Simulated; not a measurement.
All-electron atom: the iodine ion I+ in [Kr] 4d9 5s2 5p5 (not the ground configuration).

Calculated with a radial shooting solver on a logarithmic mesh with Libxc functionals: Dirac Kohn-Sham, XLYP, spin-unpolarised, spherical densities, point nucleus; open shells fill j = l - 1/2 first.

Energy parts (hartree):
| part | energy |
|---|---|
| total | -7118.19809 |
| kinetic | 7546.08242 |
| electron-nucleus | -17267.42213 |
| Hartree | 2785.25051 |
| exchange-correlation | -182.10888 |

Orbitals (lengths in bohr, moments of r in powers of bohr):
| orbital | occ. | eigenvalue (hartree) | <1/r> | <r^4> | <r> |
|---|---|---|---|---|---|
| 1s1/2 | 2 | -1212.265 | 56.85 | 2.641e-06 | 0.02722 |
| 2s1/2 | 2 | -187.8414 | 13.27 | 0.0004490 | 0.1167 |
| 2p1/2 | 2 | -176.2901 | 13.25 | 0.0002867 | 0.09845 |
| 2p3/2 | 4 | -165.3056 | 12.22 | 0.0003441 | 0.1041 |
| 3s1/2 | 2 | -38.45462 | 4.731 | 0.01932 | 0.3138 |
| 3p1/2 | 2 | -33.68083 | 4.642 | 0.01843 | 0.3040 |
| 3p3/2 | 4 | -31.61312 | 4.387 | 0.02121 | 0.3155 |
| 3d3/2 | 4 | -23.20389 | 4.242 | 0.01727 | 0.2864 |
| 3d5/2 | 6 | -22.76888 | 4.177 | 0.01805 | 0.2900 |
| 4s1/2 | 2 | -7.25830 | 1.912 | 0.5503 | 0.7362 |
| 4p1/2 | 2 | -5.58432 | 1.804 | 0.6816 | 0.7673 |
| 4p3/2 | 4 | -5.17420 | 1.723 | 0.7847 | 0.7948 |
| 4d3/2 | 4 | -2.47213 | 1.481 | 1.488 | 0.8970 |
| 4d5/2 | 5 | -2.40640 | 1.461 | 1.561 | 0.9077 |
| 5s1/2 | 2 | -1.03585 | 0.7067 | 23.00 | 1.860 |
| 5p1/2 | 2 | -0.64137 | 0.6000 | 46.00 | 2.171 |
| 5p3/2 | 3 | -0.59373 | 0.5719 | 54.72 | 2.266 |

The highest occupied level is 5p3/2 at -16.156 eV. The density falls to 0.001 e/bohr^3 at r = 4.18 bohr.

Cost: the calculation behind this took 0.19 s of wall time on one thread (processor not recorded).
